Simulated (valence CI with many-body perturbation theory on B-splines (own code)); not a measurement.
## Which ion has this spectrum?

A relativistic CI+MBPT calculation for an atom or ion with 71 electrons gives these levels (cm⁻¹):

| J | Parity | E | g |
| --- | --- | --- | --- |
| 3/2 | even | 0 | 0.75 |
| 5/2 | even | 270663 | 1.06 |
| 3/2 | even | 283816 | 1.16 |
| 9/2 | even | 297891 | 1.03 |
| 1/2 | even | 298005 | 1.79 |
| 7/2 | even | 298354 | 1.04 |
| 5/2 | even | 357663 | 1.21 |
| 7/2 | even | 563798 | 1.14 |
| 9/2 | even | 577811 | 1.13 |
| 3/2 | even | 587217 | 1.10 |
| 1/2 | even | 594780 | 1.54 |
| 5/2 | even | 595638 | 1.33 |
| 11/2 | even | 601793 | 1.09 |
| 7/2 | even | 621458 | 1.08 |

The energies are calculated, and their last digits are not significant.

Q: Which is it?
A. Rg40+
B. Bh36+
C. Ds39+
D. Hs37+

A: C. Ds39+, ground level (5d3/2^3) J=3/2.

The run behind this took 79 s on one thread of Arm Neoverse V1. The host was shared with other jobs, which can slow a run.
